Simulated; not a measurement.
`C[O][In]([OH])[F]`, charge 0, multiplicity 1.

(1) Give a relaxed structure at PBE0-D4/def2-TZVP. (Best estimate.)

Results:

(1) The calculation gave: 
Z-matrix (Å, degrees):
```
C
O 1 1.411
H 1 1.094 2 107.5
H 1 1.097 2 112.7 3 118.6
H 1 1.097 2 112.8 3 -118.7
In 2 1.956 1 121.9 3 178.6
F 6 1.942 2 117.4 1 179.6
O 6 1.968 2 127.1 1 -0.6
H 8 0.962 6 111.1 2 -179.8
```
Point group Cs.
This is one stationary point; other conformers may exist.

Wall times of runs on this molecule (9 atoms): PBE0-D4/def2-TZVP relaxation, 34 s; PBE0-D4/def2-TZVP vibrational analysis, 2.3 min. They ran on 4 threads of Arm Neoverse V1. The hosts were shared, and the program was a development build.
